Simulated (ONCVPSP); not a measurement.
# Which change was made? (Am, ONCV)

- Element: americium
- Generator: ONCVPSP 4.0.1
- Type: optimised norm-conserving Vanderbilt (ONCV)
- Functional: PBE
- Relativity: fully relativistic
- Frozen core: [Xe] 4f14 5d10
- Valence charge: 17
- Reference configuration: 5f7 6s2 6p6 7s2
- Partial waves: 6s+7s: rc 2.55 bohr, ncon 3, nbas 7, qcut 3.8 1/bohr, 2 projectors; 6p: rc 2.75 bohr, ncon 4, nbas 7, qcut 5.7 1/bohr, 2 projectors, debl 2.2 Ha; d scattering state at 0.42 Ha: rc 2.70 bohr, ncon 4, nbas 7, qcut 3.9 1/bohr, 2 projectors, debl 1.7 Ha; 5f: rc 1.65 bohr, ncon 5, nbas 9, qcut 9.5 1/bohr, 1 projector
- Local potential: polynomial inside 1.30 bohr (lpopt 3, dvloc0 2 Ha)
- Core correction: Teter function, fcfact 5, rcfact 1.55

Open shells are filled in proportion to 2j + 1.

In the d channel the program set the typed energies aside and used 0.050, 1.750 Ha (j = l + 1/2; the other j can differ).

Cutoffs, loose and tight: the cutoffs (Ha) at which the residual kinetic energy of the hardest occupied pseudo-wave falls to 1 and 0.1 mHa per electron. They do not see the model core or the augmentation charge, which bear on the density cutoff. Test errors are all-electron minus pseudo excitation energies from the reference, over the configurations 5f7 6s2 6p6 7s1; 5f7 6s2 6p6 7s0; 5f6 6s2 6p6 7s0; 5f6 6s2 6p6 6d1 7s2; variants that change the core or the reference have their own tests. The largest error is taken over the tests solved by every variant that gives reliable tests at all, those not shown here included: 5f6 6s2 6p6 6d1 7s2; 5f7 6s2 6p6 7s0; 5f7 6s2 6p6 7s1.

The base gives: outcome: generated, projector energies reset by the program; cutoff, loose: 42 Ha; cutoff, tight: 63 Ha; bound ghosts: none; GHOST(+) flags above zero: s, p3/2; largest test error (meV): +13.

Task: After one change the result is: outcome: generated, projector energies reset by the program; cutoff, loose: 105 Ha; cutoff, tight: 124 Ha; bound ghosts: none; GHOST(+) flags above zero: s, p3/2; largest test error (meV): +23. Which change was it?
A. f: qcut 6.6
B. f: qcut 12.1
C. f: qcut 7.9

Result: C. The others give: f: qcut 6.6 → outcome: failed: ERROR pspot: first pseudo wave function has node, program will stop | f: qcut 12.1 → outcome: generated, projector energies reset by the program; cutoff, loose: 52 Ha; cutoff, tight: 58 Ha; bound ghosts: none; GHOST(+) flags above zero: s, p3/2; largest test error (meV): +6.2.

Cost: 4 timed runs behind this (1 unconverged or failed) lasted 3.8 to 12 s of wall time each, on one thread (processor not recorded).
